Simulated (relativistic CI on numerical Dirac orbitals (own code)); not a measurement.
Calculated at this level of theory: Dirac-Coulomb-Breit CI, separate exchange-only KLI orbitals for each configuration, model QED, unscaled Slater integrals (own radial code, finite nucleus).

Configurations in the expansion (outside the closed core [Ne]): 3s2.3p5, 3s2.3p4.3d, 3s.3p6, 3s.3p5.3d, 3s.3p4.3d2, 3p6.3d, 3s2.3p3.3d.4p, 3s2.3p4.4s, 3s.3p4.3d.4s, 3p6.4s, 3s2.3p4.4p, 3p6.4p, 3s2.3p4.4d, 3s2.3p4.4f, 3s.3p5.4s, 3p5.3d.4p, 3s.3p5.4p, 3s.3p5.4d, 3s.3p5.4f, 3s2.3p4.5s, 3s2.3p4.5p, 3s2.3p3.4s.4p, 3s2.3p4.5d, 3s2.3p4.5f, 3s2.3p4.5g, 3s.3p4.4s2, 3s.3p5.5s, 3s.3p5.5p, 3s2.3p3.3d2, 3s2.3p2.3d3, 3s.3p3.3d3, 3s2.3p2.3d2.4s, 3s2.3p2.3d2.4p, 3s2.3p2.3d2.4d, 3p5.3d2, 3p4.3d3, 3p4.3d2.4s, 3p4.3d2.4p, 3p4.3d2.4d, 3s2.3p3.3d.4s, 3s.3p3.3d2.4s, 3s2.3p2.3d.4s2, 3s2.3p2.3d.4s.4p, 3s2.3p2.3d.4s.4d, 3p5.3d.4s, 3p4.3d.4s2, 3p4.3d.4s.4p, 3p4.3d.4s.4d, 3s2.3p3.4s2, 3s.3p3.3d.4s2, 3s2.3p2.4s2.4p, 3s2.3p2.4s2.4d, 3s2.3p3.4p2, 3s2.3p2.3d.4p2, 3s.3p3.3d.4p2, 3s2.3p2.4s.4p2, 3s2.3p2.4p3, 3s2.3p2.4p2.4d. Double excitations out of closed p, d and f shells are left out; levels of such configurations are missing from the list, as are those of other unlisted configurations, and high levels can miss mixing partners. These lack a partner that the ground configuration has and come out too high: 3s2.3p4.4f, 3s.3p5.4p, 3s.3p5.4d, 3s.3p5.4f, 3s2.3p4.5s.

At this charge energies of transitions that change n are usually good to better than 1 %, and those within a shell (Δn = 0) to a few per cent.

Outline of the computed level scheme of Rn LXX. Lowest level of each configuration: 3s2.3p5 2P°_3/2 at 0.000 eV; 3s2.3p4.3d 2D_3/2 at 286.949 eV; 3s2.3p3.3d2 4F°_3/2 at 592.051 eV; 3s2.3p2.3d3 4F_3/2 at 916.931 eV; 3s.3p6 2S_1/2 at 970.912 eV.

Some strong electric-dipole decays among the lowest 45 levels: 3s.3p6 2S_1/2 → 3s2.3p5 2P°_3/2 (4.3e+12 s⁻¹); 3s2.3p4.3d 2D_5/2 → 3s2.3p5 2P°_3/2 (1.5e+12 s⁻¹); 3s2.3p3.3d2 2P°_3/2 → 3s2.3p4.3d 2P_3/2 (1.4e+12 s⁻¹); 3s2.3p3.3d2 2F°_7/2 → 3s2.3p4.3d 2D_5/2 (1.4e+12 s⁻¹); 3s2.3p3.3d2 2G°_9/2 → 3s2.3p4.3d 2F_7/2 (1.3e+12 s⁻¹); 3s2.3p3.3d2 2G°_7/2 → 3s2.3p4.3d 4D_5/2 (1.1e+12 s⁻¹); 3s2.3p4.3d 2P_3/2 → 3s2.3p5 2P°_3/2 (1.1e+12 s⁻¹); 3s2.3p3.3d2 2P°_1/2 → 3s2.3p4.3d 2D_3/2 (8.9e+11 s⁻¹).

LS names give the leading component of a level, which can be under half, so a name can repeat, a term be missing and a line seem to break the LS rules.

The calculation behind this took 11 s on one thread of Intel Xeon 6975P-C (Granite Rapids). The host was shared with other jobs.
